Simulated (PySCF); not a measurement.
Highest occupied level (eV) of eight silicon and germanium compounds: PBE beside B3LYP, computed with PySCF for isolated molecules in the bases named; differences from unrounded values. The eight are the first of their class met in an unordered collection, after screening for sound electronic states; none was chosen by its value. Each molecule has one DFT geometry for both levels.

```csv
molecule,basis,B3LYP,PBE,difference
"C3H9NSi2, SMILES N#CCC[SiH2][SiH3]",def2-TZVP,-8.09,-7.16,0.93
"C3H9FSi2, SMILES F[SiH2]C1([SiH3])CC1",def2-TZVP,-8.32,-7.25,1.07
"C3H8FNSi, SMILES N(C)[Si@H](C=C)F",def2-TZVP,-6.96,-5.79,1.16
"CH5ClFNSi, SMILES NC[Si@H](F)Cl",def2-TZVP,-6.83,-5.67,1.17
"CH₈ClFSi₃, SMILES C[Si@H](Cl)[Si@@H](F)[SiH3]",def2-TZVP,-7.57,-6.62,0.95
"C2H7FO2Si, SMILES [C@@H](O)(C)[Si@@H](O)F",def2-TZVP,-7.28,-5.98,1.30
"CH3F3OSi, SMILES OC[Si](F)(F)F",def2-TZVP,-8.16,-6.74,1.42
"ethenyl(silyloxy)silane (C2H8OSi2), SMILES C=C[SiH2]O[SiH3]",def2-TZVP,-7.72,-6.83,0.89
```

PBE lies below B3LYP in 0 and above it in 8 of the eight; the mean signed difference is 1.11 and the largest 1.42 eV.
